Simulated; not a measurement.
Reactions of `[OH][SbH][OH]`.

Computed with an electronic-structure code on PBE0-D4/def2-TZVP structures; ΔE is electronic, products minus reactants. CBS: MP2 limit from def2 TZ/QZ plus the TZ coupled-cluster correction, frozen cores. This one scheme is used for every species, atoms too. Open shells (•) are unrestricted, without spin–orbit coupling. Spin–orbit coupling would lower the free atoms: a little for O. Elements past krypton have def2 core potentials. For Br, Nb, Sb outer-core shells are correlated without core-valence functions, so the limit isn't a true one: a few kJ/mol of doubt a bond, and 10 to 20 or more in all where bonds break to atoms. Scalar relativity is left out up to krypton. Each species was taken in one conformer, which may not be the lowest.

| reaction | HF/CBS(def2) (kJ/mol) |
| --- | --- |
| `[OH][SbH][OH]` + `N[SiH3]` → `[OH][SbH][NH][SiH3]` + H₂O | 14 |
| `[OH][SbH][OH]` + SiH₄ → `[OH][SbH][SiH3]` + H₂O | 13 |
| `[OH][SbH][OH]` + `C[SiH3]` → `[OH][SbH][CH2][SiH3]` + H₂O | 50 |
| `[OH][SbH][OH]` + `BC(=C)Br` → `[OH][SbH][Br]` + `BC(=C)O` | -77 |
| `[OH][SbH][OH]` → 3 H• + 2 O• + Sb• | 1091 |
| `[OH][SbH][OH]` + NH₃ → `[NH2][SbH][OH]` + H₂O | 26 |
| `[OH][SbH][OH]` + H₂ → `[OH][SbH2]` + H₂O | -9 |
| `[OH][SbH][OH]` + `C=N` → `C=[N][SbH][OH]` + H₂O | 30 |
| `[OH][SbH][OH]` + HBr → `[OH][SbH][Br]` + H₂O | -78 |
| `[OH][SbH][OH]` + `[CH3][Nb]([OH])([F])=[S]` → `[CH3][SbH][OH]` + `[OH][Nb]([OH])([F])=[S]` | -106 |

**Question.** Give the CCSD(T)/CBS values in the same order. (Best estimate.)

**Answer.** The calculation gave: 1, -1, 29, -60, 1851, 23, 11, 17, -75, -99 kJ/mol.

Largest T1 diagnostic: 0.023, for `[OH][Nb]([OH])([F])=[S]`.

Wall-clock times of runs on species here (2 to 11 atoms): PBE0-D4/def2-TZVP relaxation (21 runs), 0.15 to 92 s each; PBE0-D4/def2-TZVP vibrational analysis (20 runs), 0.15 s to 6.5 min each. They ran on 2 to 4 threads of various AMD EPYC, Arm Neoverse and Intel Xeon processors (where recorded). Some hosts were shared with other jobs. The program was a development build.
